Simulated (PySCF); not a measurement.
[V(CN)6]3- holds V(III), d2, at total charge -3. The structure is a PBE0-D3(BJ)/def2-SVP, IEF-PCM water geometry optimised for multiplicity 3; coordination octahedral, point group Oh, metal–donor distances 2.13 Å.

Method (PySCF 2.14, density fitting): CASSCF(2,5) with orbitals averaged over all microstates of the shell, strongly contracted NEVPT2 on the averaged canonical orbitals; basis x2c-TZVPall on the metal, x2c-SVPall elsewhere; spin-free X2C; IEF-PCM water; spin-orbit coupling by state interaction with the mean-field operator over all roots.

CASSCF energies above the lowest CASSCF root:

```
state  CASSCF / cm⁻¹
 3T1g              0
 1T2g          12517
  1Eg          12768
 3T2g          21238
 1A1g          27824
 3T1g          32616
 1T2g          34810
 1T1g          38113
 3A2g          44195
  1Eg          58149
 1A1g          74970
```

Question: How does dynamic correlation (SC-NEVPT2) move these states?

Answer: 
```tsv
state	NEVPT2 / cm⁻¹	shift / cm⁻¹
3T1g	0	0
1T2g	10409	-2108
1Eg	10546	-2222
3T2g	25434	+4196
1A1g	23387	-4437
3T1g	33770	+1155
1T2g	36768	+1958
1T1g	39777	+1665
3A2g	52065	+7869
1Eg	63668	+5518
1A1g	75250	+280
```

The ground state is orbitally degenerate in this regular structure, which would distort (Jahn–Teller). NEVPT2 lifts 3T2g from 21238 to 25434 cm⁻¹; on the d shell alone it tends to overshoot states that fill the eg-type orbitals. An active orbital has only 0.74 squared overlap with the free ion's shell, so the metal shell alone is a small active space here. NEVPT2 on the d shell alone tends to put d–d bands too high for such charged or covalently bound ions.

Time and hardware: the PySCF run behind this (13 atoms in its input) took 29 s of wall time on one thread of Arm Neoverse V2, with a peak memory of 0.86 GiB. The host was shared with other jobs.
